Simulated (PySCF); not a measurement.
A species of formula C5H10F2Si has this rotational fingerprint, computed with CAM-B3LYP/def2-SVPD in PySCF (dipole) on a GFN2-xTB geometry, gas phase:

| Quantity | Value |
| --- | --- |
| Rotational constants | A = 3436, B = 998.0, C = 813.7 MHz |
| Dipole components | \|μa\| = 2.18 D, \|μb\| = 0.38 D, \|μc\| = 0.85 D |
| Inertial defect | -32.39 u·Å² |
| κ | -0.86 |

Question: Which candidate fits, each taken in the one conformer that was computed?
A. `[F:1][CH:2]([F:3])[C@H:4]1[CH2:5][CH2:6][SiH2:7][CH2:8]1` with F1–C2–C4–C5 178°, C2–C4–C5–C6 174°, C4–C5–C6–Si7 -38°, C5–C6–Si7–C8 13°, C6–Si7–C8–C4 14°
B. `[CH3:1][CH2:2][Si@@H:3]([F:4])[CH2:5]/[CH:6]=[CH:7]/[F:8]` with C1–C2–Si3–F4 60°, C2–Si3–C5–C6 64°, Si3–C5–C6–C7 -111°

Answer: A. It is FC(F)[C@H]1CC[SiH2]C1, an asymmetric top, point group C1. The candidates at the same level (rigid rotor, commonest isotopes):

| SMILES | A (MHz) | B (MHz) | C (MHz) | μa (D) | μb (D) | μc (D) | Δ (u·Å²) | point group | rotor |
| --- | --- | --- | --- | --- | --- | --- | --- | --- | --- |
| FC(F)[C@H]1CC[SiH2]C1 | 3436 | 998.0 | 813.7 | 2.18 | 0.38 | 0.85 | -32.39 | C1 | asymmetric top |
| CC[Si@@H](F)C/C=C/F | 2629 | 757.0 | 621.3 | 0.20 | 0.48 | 0.27 | -46.43 | C1 | asymmetric top |

`CC[Si@@H](F)C/C=C/F` has B 24 % too low. No structure here is proved a minimum.

Timing: of two timed runs behind this (TDDFT CAM-B3LYP/def2-SVPD; inputs of 18 atoms), the shorter took 84 s of wall time and the longer 2.2 min, on one thread of Arm Neoverse N1 or Arm Neoverse V2. The hosts were shared with other jobs.
